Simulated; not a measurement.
Reactions of CH$_{4}$BFOSi (`O=CB[SiH2]F`).

Gas-phase electronic energies from the program, PBE0-D4/def2-TZVP geometries. CBS: MP2 limit from def2 TZ/QZ plus the TZ coupled-cluster correction, frozen cores. This one scheme is used for every species. Functionals use def2-TZVPP. For Ge, Se outer-core shells are correlated without core-valence functions, which leaves a few kJ/mol of doubt a bond. Scalar relativity is left out up to krypton. One conformer a species, not always the lowest. Close contacts that the SMILES don't draw, and that count in the energies: B···O 1.95 Å in `O=CB[SiH2]F`.

```
                                                          reaction  HF/CBS(def2) (eV)  ωB97X-V (eV)  PBE0-D4 (eV)  CCSD(T)/CBS(def2) (eV)
                `O=CB[SiH2]F` + `B[SeH]` → `B[Se]C=O` + `B[SiH2]F`              -0.13          0.08          0.08                    0.07
                                  `O=CB[SiH2]F` → `FC1([SiH3])BO1`               1.08          0.84          0.85                    0.97
`O=CB[SiH2]F` + `F[SiH2][SiH3]` → `O=C[SiH](F)[SiH3]` + `B[SiH2]F`              -0.06          0.21          0.28                    0.22
  `O=CB[SiH2]F` + `NC[CH2][GeH3]` → `NCC[SiH2]F` + `O=C[BH][GeH3]`              -0.42         -0.31         -0.30                   -0.31
           `O=CB[SiH2]F` + `C[SiH2]O` → `C[SiH2]O[SiH2]F` + `BC=O`              -1.91         -1.50         -1.36                   -1.53
```

Largest T1 diagnostic: 0.021, for `BC=O`.

Wall times of runs on species here (5 to 13 atoms): PBE0-D4/def2-TZVPP single point (13 runs), 1.1 to 6 s each; wB97X-V/def2-TZVPP single point (13 runs), 3.2 to 15 s each; CCSD(T)/def2-TZVPP single point (13 runs), 8 s to 6.1 min each; PBE0-D4/def2-TZVP vibrational analysis (11 runs), 29 s to 4.7 min each. They ran on 2 to 4 threads of various Arm Neoverse and Intel Xeon processors (where recorded). Some hosts were shared with other jobs. The program was a development build.
